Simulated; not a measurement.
Consider the formal exchange of groups at a C–Al bond: `N[CH2][Al]([OH])[OH]` + `CBC` → `CB(C)CN` + `[OH][AlH][OH]`.

Program: an electronic-structure code. Geometries: PBE0-D4/def2-TZVP. ΔE: electronic, gas phase. CCSD(T)/CBS adds triple-zeta CCSD(T) − MP2 to the extrapolated MP2 energy (def2 sets, frozen cores). This one scheme is used for every species. DFT in def2-TZVPP. One conformer a species, not always the lowest.

`N[CH2][Al]([OH])[OH]`:

```xyz
11

N    -0.010    1.128   -1.303
C    -0.466   -0.166   -0.784
Al    0.323   -0.486    0.987
O    -0.118   -1.759    2.013
O     1.530    0.555    1.562
H    -0.385    1.891   -0.755
H    -0.324    1.276   -2.255
H    -1.557   -0.312   -0.804
H    -0.060   -0.954   -1.434
H    -0.809   -2.387    1.815
H     1.876    1.214    0.959
```

`CBC`:

Z-matrix (Å, degrees):
```
C
B 1 1.558
H 1 1.093 2 113.7
H 1 1.102 2 105.5 3 114.6
H 1 1.092 2 115.1 3 -128.0
C 2 1.557 1 123.5 3 143.0
H 2 1.204 1 118.3 3 -36.9
H 6 1.102 2 105.4 1 -101.6
H 6 1.093 2 113.8 1 143.8
H 6 1.093 2 115.0 1 15.7
```

`CB(C)CN`:

Z-matrix (Å, degrees):
```
C
B 1 1.566
H 1 1.095 2 111.1
H 1 1.092 2 114.9 3 125.1
H 1 1.100 2 108.5 3 -115.1
C 2 1.567 1 121.0 3 -135.2
C 2 1.569 1 120.5 3 45.7
H 6 1.096 2 111.3 1 -48.6
H 6 1.098 2 108.3 1 66.3
H 6 1.093 2 115.2 1 -172.9
N 7 1.454 2 116.7 1 -6.5
H 7 1.100 2 106.4 1 -128.4
H 7 1.109 2 105.8 1 122.0
H 11 1.011 7 111.7 2 171.5
H 11 1.011 7 111.0 2 51.9
```

`[OH][AlH][OH]`:

Cartesian coordinates in Å:
```
O -0.718 -1.320 -0.137
Al 0.234 0.021 -0.533
O 0.549 1.305 0.522
H -1.157 -1.480 0.695
H 0.862 0.077 -1.965
H 0.231 1.397 1.417
```

**Question.** Is it downhill or uphill in electronic energy at CCSD(T)/CBS, and by how much? (Best estimate.)

**Answer.** The program gave: Downhill: ΔE = -25.6 kJ/mol.

**Question.** What do these levels give: r2SCAN-D4, B2PLYP, MP2/def2-TZVPP, SCS-MP2/def2-TZVPP, MP2/def2-QZVPP, CCSD/CBS(def2)? (Best estimate.)

**Answer.** Computed: r2SCAN-D4 -25.7, B2PLYP -23.2, MP2/def2-TZVPP -26.9, SCS-MP2/def2-TZVPP -25.4, MP2/def2-QZVPP -26.6, CCSD/CBS(def2) -25.4 kJ/mol.

Largest T1 diagnostic among the species: 0.012.

The D4 term adds −3.4 kJ/mol with B3LYP and −1.9 kJ/mol with PBE0; it sums over pairs of atoms, weighted by their polarisabilities, and B3LYP, whose exchange is more repulsive, gets the larger term.

B3LYP here is the variant with VWN-RPA as its local correlation; programs differ in this.

Wall-clock times of runs on species here (6 to 15 atoms): PBE0-D4/def2-TZVPP single point (4 runs), 0.45 to 3 s each on 2 to 4 threads; r2SCAN-D4/def2-TZVPP single point (4 runs), 0.75 to 4.9 s each on 2 to 4 threads; CCSD(T)/def2-QZVPP single point, 23 s on 4 threads; PBE0-D4/def2-TZVP relaxation (4 runs), 2.6 to 41 s each on 2 to 4 threads; PBE0-D4/def2-TZVP vibrational analysis (3 runs), 11 s to 3.2 min each on 2 to 4 threads; CCSD(T)/def2-TZVPP single point (4 runs), 2.7 s to 13 min each on 2 to 4 threads. They ran on various Arm Neoverse and Intel Xeon processors (where recorded). Some hosts were shared with other jobs. The program was a development build.
